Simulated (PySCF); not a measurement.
Predicted microwave data (CAM-B3LYP/def2-SVPD in PySCF (dipole) on a GFN2-xTB geometry, gas phase) for one isomer of C5H5ClO:

| Item | Value |
| --- | --- |
| Rotational constants | A = 5285, B = 1564, C = 1216 MHz |
| Dipole components | \|μa\| = 1.30 D, \|μb\| = 0.93 D, \|μc\| = 0.00 D |
| Inertial defect | -3.13 u·Å² |
| κ | -0.83 |

Question: Which candidate fits, each taken in the one conformer that was computed?
A. `C=C1C=C(Cl)OC1`
B. `[CH:1]#[C:2][C@@H:3]([Cl:4])[CH2:5][CH:6]=[O:7]` with C2–C3–C5–C6 74°, C3–C5–C6–O7 8°
C. `ClC1=COC=CC1`

Answer: C. It is ClC1=COC=CC1, an asymmetric top, point group Cs. The candidates at the same level (rigid rotor, commonest isotopes):

| SMILES | A (MHz) | B (MHz) | C (MHz) | μa (D) | μb (D) | μc (D) | Δ (u·Å²) | point group | rotor |
| --- | --- | --- | --- | --- | --- | --- | --- | --- | --- |
| ClC1=COC=CC1 | 5285 | 1564 | 1216 | 1.30 | 0.93 | 0.00 | -3.13 | Cs | asymmetric top |
| C#C[C@@H](Cl)CC=O | 3035 | 1542 | 1121 | 0.52 | 0.70 | 1.92 | -43.28 | C1 | asymmetric top |
| C=C1C=C(Cl)OC1 | 6451 | 1373 | 1140 | 1.38 | 0.14 | 0.00 | -3.19 | Cs | near-prolate asymmetric top |

`C#C[C@@H](Cl)CC=O` has A 43 % too low; `C=C1C=C(Cl)OC1` has A 22 % too high. In the right answer the mirror of this Cs structure is the ab plane, so μc vanishes by symmetry. No structure here is proved a minimum.

Time and hardware: 3 timed runs behind this (TDDFT CAM-B3LYP/def2-SVPD; inputs of 12 atoms) needed 27 to 70 s of wall time each, on one thread of Intel Xeon Platinum 8488C or Intel Xeon at 2.5 GHz (where recorded). Some hosts were shared with other jobs.
